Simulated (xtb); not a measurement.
xtb input (GFN2-xTB):

```bash
xtb mol.xyz --gfn 2 --sp --chrg 0 --uhf 1
```
mol.xyz:
```
4

Pb     0.01300960     0.01244349     0.01318078
H      1.00984036    -1.03472481    -1.05222880
H     -1.01715676     1.05515155    -1.02453197
H     -1.05947085    -1.04079298     0.99593670
```

Output:

```
           -------------------------------------------------
          |                Calculation Setup                |
           -------------------------------------------------

           -------------------------------------------------
          |                 G F N 2 - x T B                 |
           -------------------------------------------------

        Reference                      10.1021/acs.jctc.8b01176
      * Hamiltonian:
        H0-scaling (s, p, d)           1.850000    2.230000    2.230000
        zeta-weighting                 0.500000
      * Dispersion:
        s8                             2.700000
        a1                             0.520000
        a2                             5.000000
        s9                             5.000000
      * Repulsion:
        kExp                           1.500000    1.000000
        rExp                           1.000000
      * Coulomb:
        alpha                          2.000000
        third order                    shell-resolved
        anisotropic                    true
        a3                             3.000000
        a5                             4.000000
        cn-shift                       1.200000
        cn-exp                         4.000000
        max-rad                        5.000000

          ...................................................
          :                      SETUP                      :
          :.................................................:
          :  # basis functions                   7          :
          :  # atomic orbitals                   7          :
          :  # shells                            5          :
          :  # electrons                         7          :
          :  max. iterations                   250          :
          :  Hamiltonian                  GFN2-xTB          :
          :  restarted?                      false          :
          :  GBSA solvation                  false          :
          :  PC potential                    false          :
          :  electronic temp.          300.0000000     K    :
          :  accuracy                    1.0000000          :
          :  -> integral cutoff          0.2500000E+02      :
          :  -> integral neglect         0.1000000E-07      :
          :  -> SCF convergence          0.1000000E-05 Eh   :
          :  -> wf. convergence          0.1000000E-03 e    :
          :  Broyden damping             0.4000000          :
          :  net charge                          0          :
          :  unpaired electrons                  1          :
          ...................................................

 iter      E             dE          RMSdq      gap      omega  full diag
   1     -3.7635348 -0.376353E+01  0.885E+00    6.62       0.0  T
   2     -3.7646558 -0.112101E-02  0.541E+00    6.57       1.0  T
   3     -3.7647656 -0.109757E-03  0.365E-01    6.54       1.0  T
   4     -3.7648314 -0.657719E-04  0.520E-02    6.55       1.0  T
   5     -3.7648316 -0.184991E-06  0.164E-02    6.55       3.1  T
   6     -3.7648316 -0.461079E-07  0.289E-04    6.55     172.8  T
   7     -3.7648316 -0.364997E-11  0.713E-05    6.55     701.6  T

   *** convergence criteria satisfied after 7 iterations ***

         #    Occupation            Energy/Eh            Energy/eV
      -------------------------------------------------------------
         1        2.0000           -0.8555502             -23.2807
         2        2.0000           -0.4308727             -11.7246
         3        2.0000           -0.4308727             -11.7246
         4        1.0000           -0.3610792              -9.8255 (HOMO)
         5                         -0.1203363              -3.2745 (LUMO)
         6                          0.0735642               2.0018
         7                          0.0735642               2.0018
      -------------------------------------------------------------
                  HL-Gap            0.2407430 Eh            6.5509 eV
             Fermi-level           -0.3177117 Eh           -8.6454 eV

 SCC (total)                   0 d,  0 h,  0 min,  0.001 sec
 SCC setup                      ...        0 min,  0.000 sec (  5.227%)
 Dispersion                     ...        0 min,  0.000 sec (  1.326%)
 classical contributions        ...        0 min,  0.000 sec (  1.236%)
 integral evaluation            ...        0 min,  0.000 sec (  9.308%)
 iterations                     ...        0 min,  0.001 sec ( 64.770%)
 molecular gradient             ...        0 min,  0.000 sec ( 11.639%)
 printout                       ...        0 min,  0.000 sec (  5.846%)

         :::::::::::::::::::::::::::::::::::::::::::::::::::::
         ::                     SUMMARY                     ::
         :::::::::::::::::::::::::::::::::::::::::::::::::::::
         :: total energy              -3.760737715261 Eh    ::
         :: gradient norm              0.028709664085 Eh/a0 ::
         :: HOMO-LUMO gap              6.550949139273 eV    ::
         ::.................................................::
         :: SCC energy                -3.764831556337 Eh    ::
         :: -> isotropic ES            0.002324762260 Eh    ::
         :: -> anisotropic ES          0.001524297497 Eh    ::
         :: -> anisotropic XC          0.001358630856 Eh    ::
         :: -> dispersion             -0.001217917996 Eh    ::
         :: repulsion energy           0.004093841076 Eh    ::
         :: add. restraining           0.000000000000 Eh    ::
         :: total charge               0.000000000000 e     ::
         :::::::::::::::::::::::::::::::::::::::::::::::::::::

           -------------------------------------------------
          |                Property Printout                |
           -------------------------------------------------

    * Orbital Energies and Occupations

         #    Occupation            Energy/Eh            Energy/eV
      -------------------------------------------------------------
         1        2.0000           -0.8555502             -23.2807
         2        2.0000           -0.4308727             -11.7246
         3        2.0000           -0.4308727             -11.7246
         4        1.0000           -0.3610792              -9.8255 (HOMO)
         5                         -0.1203363              -3.2745 (LUMO)
         6                          0.0735642               2.0018
         7                          0.0735642               2.0018
      -------------------------------------------------------------
                  HL-Gap            0.2407430 Eh            6.5509 eV
             Fermi-level           -0.3177117 Eh           -8.6454 eV

     #   Z          covCN         q      C6AA      α(0)
     1  82 Pb       2.779     0.217   477.646    43.142
     2   1 H        0.926    -0.072     4.683     3.384
     3   1 H        0.926    -0.072     4.683     3.384
     4   1 H        0.926    -0.072     4.683     3.384

 Mol. C6AA /au·bohr⁶  :        798.559793
 Mol. C8AA /au·bohr⁸  :      88323.741769
 Mol. α(0) /au        :         53.294185

Wiberg/Mayer (AO) data.
largest (>0.10) Wiberg bond orders for each atom

 ---------------------------------------------------------------------------
     #   Z sym  total        # sym  WBO       # sym  WBO       # sym  WBO
 ---------------------------------------------------------------------------
     1  82 Pb   2.246 --     4 H    0.749     3 H    0.749     2 H    0.749
     2   1 H    0.959 --     1 Pb   0.749     3 H    0.105     4 H    0.105
     3   1 H    0.959 --     1 Pb   0.749     2 H    0.105     4 H    0.105
     4   1 H    0.959 --     1 Pb   0.749     2 H    0.105     3 H    0.105
 ---------------------------------------------------------------------------
Note: The following floating-point exceptions are signalling: IEEE_DENORMAL
normal termination of xtb

Topologies differ in total number of bonds
Writing topology from bond orders to xtbtopo.mol

molecular dipole:
                 x           y           z       tot (Debye)
 q only:        0.151       0.145       0.153
   full:        0.367       0.351       0.372       1.601
molecular quadrupole (traceless):
                xx          xy          yy          xz          yz          zz
 q only:        0.008       0.394      -0.027       0.417       0.399       0.019
  q+dip:        0.006       0.306      -0.021       0.324       0.310       0.015
   full:        0.024       1.174      -0.080       1.243       1.189       0.057

           -------------------------------------------------
          | TOTAL ENERGY               -3.760737715261 Eh   |
          | GRADIENT NORM               0.028709664085 Eh/α |
          | HOMO-LUMO GAP               6.550949139273 eV   |
           -------------------------------------------------

------------------------------------------------------------------------
------------------------------------------------------------------------
 total:
 SCF:
```
